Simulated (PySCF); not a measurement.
First hyperpolarisability: `O=c1cccccc1Cl`, C7H5ClO

Geometry:
| atom | x (Å) | y (Å) | z (Å) |
| --- | --- | --- | --- |
| O1 | 2.338 | 2.882 | 0.179 |
| C2 | 1.698 | 1.846 | 0.141 |
| C3 | 0.234 | 1.899 | 0.147 |
| C4 | -0.727 | 0.936 | 0.108 |
| C5 | -0.598 | -0.483 | 0.048 |
| C6 | 0.558 | -1.206 | 0.018 |
| C7 | 1.904 | -0.737 | 0.038 |
| C8 | 2.401 | 0.534 | 0.090 |
| Cl9 | 4.115 | 0.704 | 0.099 |
| H10 | -0.103 | 2.939 | 0.192 |
| H11 | -1.758 | 1.305 | 0.125 |
| H12 | -1.534 | -1.047 | 0.024 |
| H13 | 0.457 | -2.294 | -0.028 |
| H14 | 2.667 | -1.520 | 0.007 |

Method: quadratic response CAM-B3LYP/aug-cc-pVDZ first hyperpolarisability, Taylor convention, gas phase (PySCF). Geometry: PBE0-D3(BJ)/def2-SVP.

Q: Give β for the processes computed.

A: In 10⁻³⁰ esu, Taylor convention; the vector part is βᵢ = ⅓ Σⱼ (βᵢⱼⱼ + βⱼᵢⱼ + βⱼⱼᵢ); β∥ is 3/5 of the vector part along the dipole, the dipole points from − to +:
```csv
process,λ (nm),β vector norm,β∥,β HRS,depolarisation ratio
"static β(0;0,0)",∞,3.67,-1.80,1.38,7.41
"second harmonic β(−2ω;ω,ω)",1907,4.03,-1.95,1.52,7.62
"Pockels β(−ω;ω,0)",1907,3.78,-1.85,–,–
"second harmonic β(−2ω;ω,ω)",1064,5.19,-2.43,1.97,7.71
"Pockels β(−ω;ω,0)",1064,4.06,-1.97,–,–
```

Q: Which lowest excitations, dipole and polarisabilities go with it?

A: S1 3.83 eV (f = 0.125); S2 4.07 eV (f = 0.000); S3 4.24 eV (f = 0.000); dipole 5.32 D; isotropic α 105.3 au static, 105.9 au at 1907 nm, 107.4 au at 1064 nm, 107.9 au at 953.5 nm, 115.4 au at 532 nm.

Time and hardware: the PySCF run behind this (14 atoms in its input) took 90 s on one thread of AMD EPYC 7R43, with a peak memory of 1.1 GiB. The host was shared with other jobs.
